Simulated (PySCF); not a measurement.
**¹⁷O chemical shifts**

One averaged value for each set of equivalent atoms, no solvent model, a single conformation, non-relativistic Hamiltonian. Geometry from GFN2-xTB; PBE0/pcSseg-1 with gauge-including orbitals; PySCF 2.14.

Shieldings were converted by a linear fit to measured shifts: ¹⁷O: δ = 266.70 − 0.911σ (rms 10.7 ppm, 155 shifts, 12.2 ppm with the 3 outliers that the fit left out vs liquid water, solution or neat liquid). Occasional misses reach two or three times the rms, and more in compound classes unlike the fitted ones.

**Question.** Give the ¹⁷O shifts of `COC[C@@H](C)[C@H](F)Cl`, `[SiH3]CO[SiH2]S`, `C=C(C[SiH3])C(=O)O`, `CC#C[SiH2]C#CC#CC=O`, `C[Si@H](O)S[SiH3]`, `C=CO[Si@H](C)C=O`, `CO[C@@H]1C=C[SiH2]O1`, `COC[SiH2]C=C=O`.

**Answer.** 
```
                                         compound                                       environment  δ (ppm)
                           COC[C@@H](C)[C@H](F)Cl                                      ether oxygen    -18.7
                                  [SiH3]CO[SiH2]S                            oxygen bonded to C, Si    -42.6
[CH2:1]=[C:2]([CH2:3][SiH3:4])[C:5](=[O:6])[OH:7]                               O6: carbonyl oxygen    357.3
[CH2:1]=[C:2]([CH2:3][SiH3:4])[C:5](=[O:6])[OH:7]                          O7: acid hydroxyl oxygen    142.6
                              CC#C[SiH2]C#CC#CC=O                                   aldehyde oxygen    661.9
                                C[Si@H](O)S[SiH3]                            oxygen bonded to Si, H     -1.2
 [CH2:1]=[CH:2][O:3][Si@H:4]([CH3:5])[CH:6]=[O:7]                               O7: carbonyl oxygen    835.6
 [CH2:1]=[CH:2][O:3][Si@H:4]([CH3:5])[CH:6]=[O:7]                        O3: oxygen bonded to C, Si     65.0
 [CH3:1][O:2][C@@H:3]1[CH:4]=[CH:5][SiH2:6][O:7]1                                  O2: ether oxygen     35.0
 [CH3:1][O:2][C@@H:3]1[CH:4]=[CH:5][SiH2:6][O:7]1  O7: oxygen bonded to C, Si, in a 5-membered ring     16.5
    [CH3:1][O:2][CH2:3][SiH2:4][CH:5]=[C:6]=[O:7]                               O7: carbonyl oxygen    245.5
    [CH3:1][O:2][CH2:3][SiH2:4][CH:5]=[C:6]=[O:7]                                  O2: ether oxygen    -33.7
```

In solution the two oxygens of a carboxylic acid give one averaged line by proton exchange, and hydrogen bonding shields acid and N–H amide carbonyl oxygens by tens of ppm; neither is in these numbers.

Timing: 8 timed runs behind this (PBE0/pcSseg-1 NMR shielding; inputs of 13 to 18 atoms) took 24 to 87 s of wall time each (median 39 s), on one thread of Arm Neoverse N1 or Arm Neoverse V1. The hosts were shared with other jobs, which can slow a run.
